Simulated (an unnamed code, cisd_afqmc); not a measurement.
System: HSeO, charge 0, doublet. HSeO (SMILES [O][SeH], doublet).
B3LYP-D3(BJ)/def2-TZVP minimum from the unnamed code:
```
Se
O 1 1.6700
H 1 1.5040 2 101.39
```
Charge 0, spin multiplicity 2.

Atomisation energy term by term, kcal/mol (programs: unnamed code, cisd_afqmc). Open shells are spin-unrestricted; no spin-orbit coupling. Cores are frozen in correlated methods (noble-gas shells, and filled d and f shells in the p block). No relativity. AFQMC is phaseless with a CISD trial state; ± is one standard error, without the phaseless bias. Outlying blocks are dropped, and bars are widened where a walk drifts. Over all cases where full CI ran beside it in this data, AFQMC minus full CI had a median of +0.1 mEh and passed +0.4 mEh in a tenth of the cases. CBS(X,Y): correlation extrapolated as X^-3, Hartree-Fock from the larger set (Q,5: extrapolated as (X+1)exp(-9√X)). A bracket is a step between two methods taken in the basis named. Where a partner has so few electrons that a lower coupled-cluster level is exact, that level stands in. The UHF reference of HOSe ([O][SeH], doublet) is spin-contaminated (<S^2> up to 0.03 over the pure value in the sets run).

| term | basis | kcal/mol |
|---|---|---|
| Hartree-Fock | CBS(cc-pVQZ,cc-pV5Z) | 75.49 |
| CCSD correlation | CBS(cc-pVQZ,cc-pV5Z) | 80.68 |
| (T) | CBS(cc-pVQZ,cc-pV5Z) | 7.62 |
| CCSDT(Q) - CCSD(T) | cc-pVTZ | 1.18 |
| CCSDTQ - CCSDT(Q) | cc-pVDZ | -0.10 |
| minus zero-point energy | B3LYP-D3(BJ)/def2-TZVP, harmonic | -5.61 |
| sum: D0 |  | 159.3 |

The step beyond CCSD(T) by other levels: CCSDTQ in cc-pVDZ 1.19; AFQMC/CISD in cc-pVDZ 1.20 ± 0.26; CCSDT(Q) in cc-pVDZ 1.29; AFQMC/CISD in cc-pVTZ 0.63 ± 0.26 kcal/mol.
